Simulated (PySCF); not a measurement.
The aim was a calculation of triplet silylene (H2Si), triplet, at a GFN2-xTB geometry with PySCF with M06/def2-TZVP.

The PySCF input:
```python
from pyscf import gto, scf, dft

mol = gto.M(
    atom='''
Si   -0.00639139   -0.00195053    0.08523542
Si   -0.00639139   -0.00195053    0.08523542
H     0.04566728    1.28384221   -0.56751131
H     0.04381220   -1.25653473   -0.62578461
''',
    basis='def2-tzvp',
    spin=2,
    verbose=4,
)

mf = dft.UKS(mol)
mf.xc = 'm06'
mf.kernel()
mf.analyze()
```

Output, abridged:

```
PySCF version 2.14.0

[INPUT] verbose = 4
[INPUT] num. atoms = 4
[INPUT] num. electrons = 30
[INPUT] charge = 0
[INPUT] spin (= nelec alpha-beta = 2S) = 2
[INPUT] symmetry False subgroup None
[INPUT] Mole.unit = angstrom
[INPUT] Symbol           X                Y                Z      unit          X                Y                Z       unit  Magmom
[INPUT]  1 Si    -0.006391390000  -0.001950530000   0.085235420000 AA   -0.012077976655  -0.003685967498   0.161071599912 Bohr   0.0
[INPUT]  2 Si    -0.006391390000  -0.001950530000   0.085235420000 AA   -0.012077976655  -0.003685967498   0.161071599912 Bohr   0.0
[INPUT]  3 H      0.045667280000   1.283842210000  -0.567511310000 AA    0.086298652054   2.426110164056  -1.072440948493 Bohr   0.0
[INPUT]  4 H      0.043812200000  -1.256534730000  -0.625784610000 AA    0.082793058915  -2.374506505704  -1.182561525868 Bohr   0.0

WARN: Atoms [0 1] have the same coordinates

WARN: Atoms [1 0] have the same coordinates

Traceback (most recent call last):
  File "input.py", line 3, in <module>
  File "site-packages/pyscf/gto/mole.py", line 119, in M
  File "site-packages/pyscf/gto/mole.py", line 2624, in build
  File "site-packages/pyscf/gto/mole.py", line 2854, in dump_input
  File "site-packages/pyscf/gto/mole.py", line 2440, in enuc
  File "site-packages/pyscf/gto/mole.py", line 1545, in classical_coulomb_energy
RuntimeError: Ill geometry
```

What went wrong, and how is it mended?

The line of atom 1 was pasted twice. The program stops before any SCF cycle: `RuntimeError: Ill geometry`. Mend: delete the second copy.
```diff
     atom='''
-Si   -0.00639139   -0.00195053    0.08523542
```
The mended run converges to -290.56365 Eh.
